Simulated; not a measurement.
All-electron atom: Ac2+ in [Rn] 7s1 (the NIST ground configuration). Method: scalar-relativistic Kohn-Sham, BLYP, spin-polarised, spherical densities, finite nucleus; open shells are filled with parallel spins first (spin-orbit coupling, left out, can overturn this in heavy ions); Fermi nuclear charge, rms radius 5.6697 fm; computed with a radial shooting solver on a logarithmic mesh with Libxc functionals.

Radial electron density D(r) = 4 pi r^2 rho(r):

```
   r/bohr * D(r) (the largest magnitude, 173, reaches the edge; | marks zero)
  0.00233 |                *
 0.002735 |                   *
 0.003209 |                      *
 0.003736 |                          *
 0.004384 |                             *
 0.005145 |                                 *
 0.005989 |                                    *
 0.007029 |                                      *
 0.008248 |                                       *
 0.009602 |                                       *
  0.01127 |                                       *
  0.01322 |                                     *
  0.01539 |                                    *
  0.01807 |                                   *
   0.0212 |                                    *
  0.02468 |                                       *
  0.02896 |                                            *
  0.03399 |                                                 *
  0.03957 |                                                     *
  0.04643 |                                                      *
  0.05449 |                                                   *
  0.06343 |                                              *
  0.07444 |                                           *
  0.08735 |                                            *
   0.1025 |                                                *
   0.1193 |                                                    *
     0.14 |                                                 *
   0.1643 |                                         *
   0.1913 |                                 *
   0.2245 |                              *
   0.2635 |                                  *
   0.3067 |                                    *
     0.36 |                                 *
   0.4224 |                        *
   0.4918 |                *
   0.5771 |            *
   0.6772 |          *
   0.7884 |         *
   0.9252 |       *
    1.086 |    *
    1.264 |   *
    1.483 |  *
    1.741 | *
    2.026 | *
    2.378 |*
    2.791 |*
    3.275 *
    3.812 *
    4.474 *
     5.25 *
    6.112 *
    7.172 *
    8.417 *
    9.798 *
```

D(r) has 4 maxima, at r = 0.00915, 0.0443, 0.123, 0.309 bohr, and minima at 0.0182, 0.0787, 0.219 bohr, inside which lie 1.85, 10.92, 30.02 electrons.

Run time: the calculation behind this took 0.43 s of wall time on one thread (processor not recorded).
